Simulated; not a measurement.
A set of 12 reactions (ligand exchange), with CCSD(T)/CBS values in kJ/mol:

```
                                                             reaction      ΔE
                `[CH3][GeH2][S]S` + `C=N` → `C=[N][GeH2][CH3]` + `SS`    50.7
 `N[SiH2][InH][F]` + `N[SiH](O)S` → `N[SiH2]S[SiH](N)O` + `[F][InH2]`   -55.4
         `[GaH2][GaH][GeH3]` + `CBS` → `CB[S][GeH3]` + `[GaH2][GaH2]`     4.9
          `O[SiH]([SiH3])[SiH3]` + H–F → `F[SiH]([SiH3])[SiH3]` + H₂O   -41.2
   `[OH][Zr]([F])([F])[Cl]` + H₂Se → `[OH][Zr]([F])([Cl])[SeH]` + H–F    67.9
                 `C[SiH](S)Br` + `O[SiH3]` → `C[SiH](S)O[SiH3]` + HBr   -20.9
         `C=[C]([SiH3])[GaH2]` + `FCS` → `FCS[SiH3]` + `C=[CH][GaH2]`   -46.2
                          `BCC(Cl)Cl` + `N=CO` → `BOC=N` + `CC(Cl)Cl`  -110.8
`[SiH3]/C=C/[SiH3]` + `C[SiH](O)S` → `C[SiH](O)S[SiH3]` + `C=C[SiH3]`   -62.7
                  `CCOC[SiH3]` + `NB(O)Cl` → `NB(Cl)O[SiH3]` + `CCOC`  -102.2
                              `COC[SiH2]C` + H–F → `COC[SiH2]F` + CH₄  -134.6
            `C[B]([SiH3])[GaH2]` + CH₃NH₂ → `CNB(C)[SiH3]` + `[GaH3]`  -152.8
```

Computed with an electronic-structure code on PBE0-D4/def2-TZVP structures; ΔE is electronic, products minus reactants. CBS: MP2 limit from def2 TZ/QZ plus the TZ coupled-cluster correction, frozen cores. This one scheme is used for every species. DFT in def2-TZVPP. Elements past krypton have def2 core potentials. For Br, Ga, Ge, In, Se, Zr outer-core shells are correlated without core-valence functions, which leaves a few kJ/mol of doubt a bond. Scalar relativity is left out up to krypton. One conformer a species, not always the lowest.

Give the mean, mean absolute and largest difference (level minus CCSD(T)/CBS, kJ/mol) for: r2SCAN-D4, PBE0-D4, ωB97X-V, ωB97M-V, PBE, r2SCAN, PBE0, HF/def2-TZVPP, MP2/def2-TZVPP, SCS-MP2/def2-TZVPP, CCSD/def2-TZVPP, CCSD(T)/def2-TZVPP, HF/CBS(def2), MP2/CBS(def2). (Best estimate.)

The calculation gave: 
```csv
level,mean,mean absolute,largest
r2SCAN-D4,0.2,3.2,13.3
PBE0-D4,2.8,3.8,9.1
ωB97X-V,0.1,4.4,21.7
ωB97M-V,-0.1,3.8,15.9
PBE,5.5,6.1,14.6
r2SCAN,0.4,3.3,14.6
PBE0,3.3,3.9,9.2
HF/def2-TZVPP,-6.2,11.1,-27.2
MP2/def2-TZVPP,-2.3,3.3,-11.1
SCS-MP2/def2-TZVPP,-2.9,4.3,-10.0
CCSD/def2-TZVPP,-0.8,3.1,6.9
CCSD(T)/def2-TZVPP,-0.7,2.4,-5.8
HF/CBS(def2),-7.1,12.3,-29.4
MP2/CBS(def2),-1.6,3.5,-8.2
```

The largest T1 diagnostic in the set is 0.017, for `[OH][Zr]([F])([F])[Cl]` (customary mark 0.02).

CCSD(T)/CBS is a level of theory with its own doubt, and the functionals carry their triple-zeta basis error, so these figures describe this set and don't rank the functionals.

Wall times of runs on species here (2 to 15 atoms): PBE0-D4/def2-TZVPP single point (46 runs), 0.15 to 15 s each on 2 to 4 threads, plus one NVIDIA H100 GPU for one of the runs; wB97X-V/def2-TZVPP single point (46 runs), 0.4 to 20 s each on 2 to 4 threads, plus one NVIDIA H100 GPU for one of the runs; PBE0-D4/def2-TZVP relaxation (46 runs), 0.76 s to 6.5 min each on 2 to 4 threads, plus one NVIDIA H100 GPU for 3 of the runs; PBE0-D4/def2-TZVP vibrational analysis (40 runs), 0.8 s to 5.2 min each on 2 to 4 threads, plus one NVIDIA H100 GPU for one of the runs. They ran on various AMD EPYC, Arm Neoverse and Intel Xeon processors (where recorded). Some hosts and some GPUs were shared, so the times are rough. The program was a development build.
